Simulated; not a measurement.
Isolated molecules relaxed with PBE0-D4/def2-TZVP; ΔE leaves out vibrations. CCSD(T)/CBS is the MP2 limit (def2-TZVPP, def2-QZVPP) plus CCSD(T) − MP2 in def2-TZVPP, frozen cores. Functionals use def2-TZVPP. For Ge, Se outer-core shells are correlated without core-valence functions, which leaves a few kJ/mol of doubt a bond. Scalar relativity is left out up to krypton. Each species was taken in one conformer, which may not be the lowest.

`[OH][GeH]([OH])[O][SiH3]` + `[SiH3]C[SeH]` → `[SiH3]C[Se][SiH3]` + `[OH][GeH]([OH])[OH]`  (ligand exchange at the Si–O bond)

```tsv
species	B2PLYP energy (Eh)
`[OH][GeH]([OH])[O][SiH3]`	-2595.38297
`[SiH3]C[SeH]`	-2732.23347
`[SiH3]C[Se][SiH3]`	-3022.83432
`[OH][GeH]([OH])[OH]`	-2304.76402
```

(1) Work out ΔE.

Largest T1 diagnostic among the species: 0.012.

Results:

(1) ΔE = (-3022.83432) + (-2304.76402) − (-2595.38297) − (-2732.23347) = 0.01810 Eh = +0.49 eV. CCSD(T)/CBS gives +0.43 eV.

The D4 term adds −0.04 eV with B3LYP and −0.02 eV with PBE0; it sums over pairs of atoms, weighted by their polarisabilities, and B3LYP, whose exchange is more repulsive, gets the larger term. In def2-TZVPP, CCSD(T) changes the Hartree–Fock value by −0.19 eV (the triples alone add −0.04 eV) and MP2 changes it by −0.23 eV. From PBE to PBE0 (25 % exact exchange), in def2-TZVPP and without D4, ΔE moves by +0.05 eV.

B3LYP here is the variant with VWN-RPA as its local correlation; programs differ in this.

Wall-clock times of runs on species here (8 to 12 atoms): PBE0-D4/def2-TZVPP single point (4 runs), 2.5 to 6 s each on 2 to 4 threads; PBE0-D4/def2-TZVP vibrational analysis (2 runs), 1.7 to 2.4 min each on 2 threads. They ran on various AMD EPYC and Arm Neoverse processors (where recorded). Some hosts were shared, and the program was a development build.
